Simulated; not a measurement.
Initial-state core-level shifts of neutral meitnerium when its valence configuration changes from [Rn] 5f14 6d7 7s2. Method: scalar-relativistic Kohn-Sham, LDA (Slater exchange, Perdew-Wang correlation), spin-unpolarised, spherical densities, point nucleus; computed with a radial shooting solver on a logarithmic mesh with Libxc functionals. Shifts are changes of the shell-averaged eigenvalues in eV (positive: less bound).

valence,2s,3s,5s,5d
5f13 6d7 7s2 7p1,-12.250,-12.948,-12.104,-11.194
5f13 6d8 7s2,-8.055,-8.773,-7.950,-7.042
5f14 6d7.5 7s1.5,+0.748,+0.738,+0.731,+0.734
5f14 6d8 7s1,+1.452,+1.434,+1.420,+1.426
5f14 6d5 7s2 7p2,-7.973,-7.928,-7.884,-7.881
5f13.5 6d6.5 7s2 7p1,-8.101,-8.436,-8.022,-7.575
5f14 6d6.5 7s2 7p0.5,-2.013,-2.006,-2.000,-2.001
5f14 6d7 7s1.5 7p0.5,-1.208,-1.211,-1.215,-1.214
5f12 6d7 7s2 7p2,-24.926,-26.361,-24.520,-22.618

Time and hardware: 10 timed runs behind this took 0.28 to 0.3 s of wall time each (median 0.29 s), on one thread (processor not recorded).
